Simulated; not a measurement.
All-electron atom: Rb XII in [Ar] 3d8 (the NIST ground configuration).

All-electron calculation, scalar-relativistic Kohn-Sham, PBE, spin-unpolarised, spherical densities, finite nucleus; Fermi nuclear charge, rms radius 4.2036 fm. Program: a radial shooting solver on a logarithmic mesh with Libxc functionals.

Energy parts (hartree):
| part | energy |
|---|---|
| total | -2935.04896 |
| kinetic | 3007.24762 |
| electron-nucleus | -6833.12999 |
| Hartree | 983.62281 |
| exchange-correlation | -92.78941 |

Orbitals (lengths in bohr, moments of r in powers of bohr; <r^-3> diverges for s and p1/2):
\begin{tabular}{lrrr}
orbital & occ. & eigenvalue (hartree) & <r^-3> \\ \hline
1s & 2 & -561.9399 & - \\
2s & 2 & -83.16276 & - \\
2p & 6 & -74.80861 & 1647 \\
3s & 2 & -19.60149 & - \\
3p & 6 & -16.89518 & 268.6 \\
3d & 8 & -12.46687 & 35.11 \\
\end{tabular}

The highest occupied level is 3d at -339.24 eV. The electron density at the nucleus is 5.575e+04 e/bohr^3 (large components only). For comparison, the ionisation energy in NIST's Atomic Spectra Database is 356 eV (theoretical). In exact Kohn-Sham theory the highest level is minus the ionisation energy, but local and semilocal functionals leave it too shallow, through self-interaction and a potential that decays too fast; potentials with the right tail come closer. Summed over all electrons, <r^2> = 4.810 bohr^2, which gives a Langevin (diamagnetic) susceptibility term of -3.81 x 10^-6 cm^3/mol.

Beside tabulated values, note that spin-unpolarised runs miss the spin-polarisation part of the exchange energy of open shells.

The run behind this took 0.06 s (wall time) on one thread (processor not recorded).
